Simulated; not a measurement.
Consider the cleavage of the Si–Al bond: `[SiH3][Al]1[CH2][SiH2]1` + `NN[SiH3]` → `NN([SiH3])[SiH3]` + `[CH2]1[AlH][SiH2]1`.

Isolated molecules relaxed with PBE0-D4/def2-TZVP; ΔE leaves out vibrations. CCSD(T)/CBS is the MP2 limit (def2-TZVPP, def2-QZVPP) plus CCSD(T) − MP2 in def2-TZVPP, frozen cores. Functionals use def2-TZVPP. One conformer a species, not always the lowest.

```json
{"level": "r2SCAN-D4", "ΔE (kJ/mol)": "-29.4"}
{"level": "BLYP", "ΔE (kJ/mol)": "-24.7"}
{"level": "PBE0", "ΔE (kJ/mol)": "-17.2"}
{"level": "SCS-MP2/def2-QZVPP", "ΔE (kJ/mol)": "-48.6"}
```

Q: What does CCSD(T)/CBS give? (Estimate.)

A: The calculation gave: -38.1 kJ/mol. The listed levels differ from it by 8.7, 13.4, 20.9, -10.5 kJ/mol.

Largest T1 diagnostic among the species: 0.014.

From BLYP to BHLYP (50 % exact exchange), in def2-TZVPP and without D4, ΔE moves by −12.5 kJ/mol. Leaving LDA and LC-ωPBE aside and taking each functional with its dispersion term where it has one, the values, not all of them listed here, spread over 26.0 kJ/mol, from BHLYP-D4 to PBE-D4. LDA lies −6.9 kJ/mol from PBE without D4. The D4 term adds −7.9 kJ/mol with B3LYP and −4.0 kJ/mol with PBE0; it sums over pairs of atoms, weighted by their polarisabilities, and B3LYP, whose exchange is more repulsive, gets the larger term.

B3LYP here is the variant with VWN-RPA as its local correlation; programs differ in this.

CCSD(T)/CBS has its own doubt, a few kJ/mol and more with outer-core shells, so smaller differences from it don't rank the levels.

Wall-clock times of runs on species here (8 to 12 atoms): PBE0-D4/def2-TZVPP single point (4 runs), 1.6 to 6 s each; BHLYP-D4/def2-TZVPP single point (4 runs), 1.4 to 6 s each; MP2/def2-QZVPP single point (4 runs), 10 to 36 s each; PBE0-D4/def2-TZVP vibrational analysis (4 runs), 46 s to 4.2 min each. They ran on 2 to 4 threads of Arm Neoverse V1 or Intel Xeon Platinum 8581C (where recorded). Some hosts were shared, so the times are rough. The program was a development build.
